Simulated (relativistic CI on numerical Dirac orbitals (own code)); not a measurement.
# Level scheme of Bk28+

Calculated at this level of theory: Dirac-Coulomb-Breit CI, KLI orbitals optimised for each configuration, model QED, unscaled Slater integrals (own radial code, finite nucleus).

CI space (outside the closed core [Kr] 4d10): 4f14.5s2.5p6.5d, 4f14.5s2.5p6.5f, 4f14.5s2.5p5.5d2, 4f14.5s2.5p6.6s, 4f14.5s2.5p6.5g, 4f14.5s.5p6.5d2, 4f14.5s2.5p5.5d.5f, 4f14.5s2.5p6.6p, 4f14.5s2.5p5.5d.5g, 4f14.5s.5p6.5d.5f, 4f14.5s2.5p6.6d, 4f14.5s2.5p5.5d.6s, 4f14.5s.5p6.5d.5g, 4f14.5s2.5p6.6f, 4f14.5s2.5p6.7s, 4f14.5s2.5p5.5d.6p, 4f14.5s2.5p6.7p, 4f14.5s2.5p6.6g, 4f13.5s2.5p6.5d2, 4f14.5p6.5d3, 4f14.5p5.5d4, 4f14.5p5.5d3.5f, 4f14.5p6.5d.5f2, 4f14.5p6.5f3, 4f14.5p5.5d2.5f2, 4f14.5p6.5f2.6s, 4f14.5p6.5f2.5g, 4f14.5p5.5d.5f3, 4f14.5s.5p6.5f2, 4f14.5s.5p5.5f3. Double excitations out of closed p, d and f shells are left out; levels of such configurations are missing from the list, as are those of other unlisted configurations, and high levels can miss mixing partners. These lack a partner that the ground configuration has and come out too high: 4f14.5s2.5p5.5d.5g, 4f14.5s2.5p5.5d.6s, 4f14.5s2.5p5.5d.6p, 4f13.5s2.5p6.5d2, 4f14.5s2.5p6.6p.

The lowest level is 4f14.5s2.5p6.5d 2D_3/2, with 100 % of that term; Hund's rules for 4f14.5s2.5p6.5d give 2D with J = 3/2, in agreement.

| No. | Configuration | Term | J | E (cm⁻¹) | % | Lifetime (s) | jj configuration (%) |
| --- | --- | --- | --- | --- | --- | --- | --- |
| 1 | 4f14.5s2.5p6.5d | 2D | 3/2 | 0 | 100 |  | 5d3/2 (100) |
| 2 | 4f14.5s2.5p6.5d | 2D | 5/2 | 130870 | 100 | 4.15e-05 | 5d5/2 (100) |
| 3 | 4f14.5s2.5p5.5d2 | 4D° | 3/2 | 918153 | 43 | 5.95e-10 | 5p3/2^3 5d3/2^2 (98) |
| 4 | 4f14.5s2.5p5.5d2 | 4D° | 1/2 | 921512 | 85 | 1.93e-10 | 5p3/2^3 5d3/2^2 (90) |
| 5 | 4f14.5s2.5p5.5d2 | 4F° | 5/2 | 937406 | 36 | 2.38e-10 | 5p3/2^3 5d3/2^2 (95) |
| 6 | 4f14.5s2.5p5.5d2 | 2G° | 7/2 | 946980 | 32 | 8.76e-09 | 5p3/2^3 5d3/2^2 (99) |
| 7 | 4f14.5s2.5p5.5d2 | 2P° | 3/2 | 987052 | 28 | 2.84e-09 | 5p3/2^3 5d3/2^2 (94) |
| 8 | 4f14.5s2.5p5.5d2 | 4D° | 5/2 | 1033742 | 47 | 7.73e-09 | 5p3/2^3 5d3/2 5d5/2 (98) |
| 9 | 4f14.5s2.5p5.5d2 | 4G° | 9/2 | 1051029 | 70 | 4.52e-05 | 5p3/2^3 5d3/2 5d5/2 (99) |
| 10 | 4f14.5s2.5p5.5d2 | 4D° | 7/2 | 1053475 | 40 | 1.94e-10 | 5p3/2^3 5d3/2 5d5/2 (95) |
| 11 | 4f14.5s2.5p5.5d2 | 4D° | 3/2 | 1065277 | 42 | 9.93e-11 | 5p3/2^3 5d3/2 5d5/2 (94) |
| 12 | 4f14.5s2.5p5.5d2 | 4P° | 5/2 | 1067211 | 37 | 2.63e-10 | 5p3/2^3 5d3/2 5d5/2 (97) |
| 13 | 4f14.5s2.5p5.5d2 | 2H° | 11/2 | 1073588 | 63 | 6.52e-03 | 5p3/2^3 5d3/2 5d5/2 (96) |
| 14 | 4f14.5s2.5p5.5d2 | 2G° | 7/2 | 1079623 | 45 | 8.28e-08 | 5p3/2^3 5d3/2 5d5/2 (99) |
| 15 | 4f14.5s2.5p5.5d2 | 4P° | 1/2 | 1090157 | 32 | 1.07e-08 | 5p3/2^3 5d3/2 5d5/2 (99) |
| 16 | 4f14.5s2.5p5.5d2 | 2F° | 7/2 | 1103044 | 34 | 3.34e-09 | 5p3/2^3 5d3/2 5d5/2 (97) |
| 17 | 4f14.5s2.5p5.5d2 | 4D° | 5/2 | 1106615 | 43 | 1.96e-10 | 5p3/2^3 5d3/2 5d5/2 (98) |
| 18 | 4f14.5s2.5p5.5d2 | 4S° | 3/2 | 1112989 | 32 | 1.55e-09 | 5p3/2^3 5d3/2 5d5/2 (97) |
| 19 | 4f14.5s2.5p5.5d2 | 2G° | 9/2 | 1118142 | 60 | 3.00e-04 | 5p3/2^3 5d3/2 5d5/2 (97) |
| 20 | 4f14.5s2.5p5.5d2 | 2F° | 5/2 | 1157898 | 64 | 3.37e-12 | 5p3/2^3 5d3/2 5d5/2 (70) |
| 21 | 4f14.5s2.5p5.5d2 | 4G° | 11/2 | 1182590 | 63 | 2.67e-05 | 5p3/2^3 5d5/2^2 (96) |
| 22 | 4f14.5s2.5p5.5d2 | 2D° | 3/2 | 1187309 | 40 | 1.27e-12 | 5p3/2^3 5d3/2 5d5/2 (92) |
| 23 | 4f14.5s2.5p5.5d2 | 2D° | 5/2 | 1196276 | 53 | 5.61e-09 | 5p3/2^3 5d5/2^2 (99) |
| 24 | 4f14.5s2.5p5.5d2 | 2F° | 7/2 | 1201626 | 46 | 3.65e-11 | 5p3/2^3 5d5/2^2 (89) |
| 25 | 4f14.5s2.5p5.5d2 | 2G° | 9/2 | 1209569 | 46 | 1.81e-05 | 5p3/2^3 5d5/2^2 (96) |
| 26 | 4f14.5s2.5p5.5d2 | 2P° | 1/2 | 1218294 | 72 | 2.08e-12 | 5p3/2^3 5d5/2^2 (52) |
| 27 | 4f14.5s2.5p5.5d2 | 2P° | 1/2 | 1239792 | 58 | 1.70e-12 | 5p3/2^3 5d3/2 5d5/2 (48) |
| 28 | 4f14.5s2.5p5.5d2 | 2F° | 7/2 | 1264909 | 41 | 1.75e-11 | 5p3/2^3 5d5/2^2 (84) |
| 29 | 4f14.5s2.5p5.5d2 | 2P° | 3/2 | 1282576 | 60 | 8.45e-09 | 5p3/2^3 5d5/2^2 (99) |
| 30 | 4f14.5s2.5p5.5d2 | 2P° | 3/2 | 1341301 | 49 | 1.13e-12 | 5p3/2^3 5d5/2^2 (91) |
| 31 | 4f14.5s2.5p5.5d2 | 2D° | 5/2 | 1348101 | 51 | 7.15e-13 | 5p3/2^3 5d5/2^2 (75) |
| 32 | 4f14.5s2.5p6.5f | 2F° | 5/2 | 1388786 | 71 | 5.92e-13 | 5f5/2 (71) |
| 33 | 4f14.5s2.5p6.5f | 2F° | 7/2 | 1398957 | 75 | 9.60e-13 | 5f7/2 (75) |
| 34 | 4f14.5s2.5p6.6s | 2S | 1/2 | 1482723 | 99 | 5.91e-09 | 6s (99) |
| 35 | 4f14.5s2.5p5.5d2 | 4G° | 5/2 | 1708624 | 46 | 8.98e-13 | 5p1/2 5p3/2^4 5d3/2^2 (95) |
| 36 | 4f14.5s2.5p6.6p | 2P° | 1/2 | 1775280 | 83 | 6.52e-12 | 6p1/2 (83) |
| 37 | 4f14.5s2.5p5.5d2 | 2P° | 1/2 | 1805461 | 45 | 3.34e-13 | 5p1/2 5p3/2^4 5d3/2^2 (79) |
| 38 | 4f14.5s2.5p5.5d2 | 4G° | 7/2 | 1812704 | 48 | 2.98e-10 | 5p1/2 5p3/2^4 5d3/2 5d5/2 (99) |
| 39 | 4f14.5s2.5p5.5d2 | 2D° | 5/2 | 1818654 | 28 | 1.44e-11 | 5p1/2 5p3/2^4 5d3/2 5d5/2 (99) |
| 40 | 4f14.5s2.5p5.5d2 | 2D° | 3/2 | 1822859 | 42 | 7.53e-13 | 5p1/2 5p3/2^4 5d3/2 5d5/2 (70) |
| 41 | 4f14.5s2.5p5.5d2 | 4P° | 1/2 | 1831544 | 46 | 3.61e-10 | 5p1/2 5p3/2^4 5d3/2 5d5/2 (99) |
| 42 | 4f14.5s2.5p5.5d2 | 2D° | 3/2 | 1837538 | 46 | 3.35e-13 | 5p1/2 5p3/2^4 5d3/2^2 (67) |
| 43 | 4f14.5s2.5p5.5d2 | 2H° | 9/2 | 1842274 | 49 | 1.17e-07 | 5p1/2 5p3/2^4 5d3/2 5d5/2 (98) |
| 44 | 4f14.5s2.5p5.5d2 | 2D° | 5/2 | 1930454 | 46 | 3.22e-13 | 5p1/2 5p3/2^4 5d3/2 5d5/2 (96) |
| 45 | 4f14.5s2.5p5.5d2 | 2F° | 7/2 | 1932172 | 45 | 5.02e-13 | 5p1/2 5p3/2^4 5d3/2 5d5/2 (62) |
| 46 | 4f14.5s2.5p5.5d2 | 2P° | 3/2 | 1944533 | 50 | 3.75e-13 | 5p1/2 5p3/2^4 5d3/2 5d5/2 (95) |
| 47 | 4f14.5s2.5p5.5d2 | 2F° | 7/2 | 1958041 | 45 | 9.82e-13 | 5p1/2 5p3/2^4 5d5/2^2 (64) |
| 48 | 4f14.5s2.5p5.5d2 | 2G° | 9/2 | 1968877 | 42 | 1.12e-07 | 5p1/2 5p3/2^4 5d5/2^2 (98) |
| 49 | 4f14.5s2.5p5.5d2 | 2P° | 3/2 | 1970566 | 32 | 1.50e-11 | 5p1/2 5p3/2^4 5d5/2^2 (98) |
| 50 | 4f14.5s2.5p5.5d2 | 2F° | 5/2 | 1981326 | 37 | 8.78e-10 | 5p1/2 5p3/2^4 5d5/2^2 (99) |
| 51 | 4f14.5s2.5p5.5d2 | 2P° | 1/2 | 2027908 | 79 | 3.96e-11 | 5p1/2 5p3/2^4 5d5/2^2 (98) |
| 52 | 4f14.5s2.5p6.6p | 2P° | 3/2 | 2093220 | 99 | 1.12e-12 | 6p3/2 (99) |
| 53 | 4f14.5s2.5p5.5d.5f | 4G | 5/2 | 2185398 | 89 | 2.60e-11 | 5p3/2^3 5d3/2 5f5/2 (97) |
| 54 | 4f14.5s2.5p5.5d.5f | 4F | 3/2 | 2202768 | 49 | 5.71e-12 | 5p3/2^3 5d3/2 5f5/2 (68) |
| 55 | 4f14.5s2.5p5.5d.5f | 4G | 7/2 | 2218982 | 57 | 1.49e-11 | 5p3/2^3 5d3/2 5f5/2 (81) |
| 56 | 4f14.5s2.5p5.5d.5f | 4F | 5/2 | 2225190 | 33 | 4.65e-12 | 5p3/2^3 5d3/2 5f5/2 (60) |
| 57 | 4f14.5s2.5p5.5d.5f | 2I | 11/2 | 2230193 | 43 | 2.46e-11 | 5p3/2^3 5d3/2 5f5/2 (99) |
| 58 | 4f14.5s2.5p5.5d.5f | 4D | 1/2 | 2242139 | 49 | 2.09e-12 | 5p3/2^3 5d3/2 5f5/2 (90) |
| 59 | 4f14.5s2.5p5.5d.5f | 4H | 9/2 | 2245387 | 36 | 3.31e-11 | 5p3/2^3 5d3/2 5f5/2 (96) |
| 60 | 4f14.5s2.5p5.5d.5f | 4D | 3/2 | 2254758 | 40 | 1.38e-12 | 5p3/2^3 5d3/2 5f5/2 (80) |
| 61 | 4f14.5s2.5p5.5d.5f | 4P | 1/2 | 2256662 | 38 | 3.31e-12 | 5p3/2^3 5d3/2 5f5/2 (59) |
| 62 | 4f14.5s2.5p5.5d.5f | 4F | 5/2 | 2261733 | 41 | 1.11e-12 | 5p3/2^3 5d3/2 5f5/2 (78) |
| 63 | 4f14.5s2.5p5.5d.5f | 4F | 7/2 | 2263422 | 27 | 1.80e-12 | 5p3/2^3 5d3/2 5f5/2 (59) |
| 64 | 4f14.5s2.5p5.5d.5f | 2F | 7/2 | 2265585 | 35 | 2.03e-12 | 5p3/2^3 5d3/2 5f7/2 (58) |
| 65 | 4f14.5s2.5p5.5d.5f | 4G | 9/2 | 2275746 | 48 | 2.20e-12 | 5p3/2^3 5d3/2 5f7/2 (81) |
| 66 | 4f14.5s2.5p5.5d.5f | 4I | 13/2 | 2279056 | 66 | 7.28e-12 | 5p3/2^3 5d3/2 5f7/2 (77) |
| 67 | 4f14.5s2.5p5.5d.5f | 2H | 11/2 | 2281739 | 41 | 2.11e-12 | 5p3/2^3 5d3/2 5f7/2 (90) |
| 68 | 4f14.5s2.5p5.5d.5f | 4D | 7/2 | 2290759 | 30 | 1.92e-12 | 5p3/2^3 5d3/2 5f7/2 (76) |
| 69 | 4f14.5s2.5p5.5d.5f | 2H | 9/2 | 2293416 | 36 | 3.91e-12 | 5p3/2^3 5d3/2 5f7/2 (78) |
| 70 | 4f14.5s2.5p5.5d.5f | 2F | 5/2 | 2294520 | 39 | 1.94e-12 | 5p3/2^3 5d3/2 5f7/2 (71) |

Energies count from the lowest computed level; ° marks odd parity; lifetimes are radiative, by E1, M1, E2, M2, E3 decay to levels of this space only. Filled j subshells are mostly left out of the jj labels.

The mean weight of the leading LS term, summed over parents, in these 70 levels is 51 %, and that of the leading jj configuration (from the same eigenvectors) 87 %, so jj coupling describes them better and the LS labels are nominal.

At this charge energies of transitions that change n are usually good to better than 1 %, and those within a shell (Δn = 0) to a few per cent.

LS names give the leading component of a level, which can be under half, so a name can repeat, a term be missing and a line seem to break the LS rules.

Timing: the calculation behind this took 11 s on one thread of AMD EPYC 9R45 (Zen 5). The host was shared, so the time is rough.
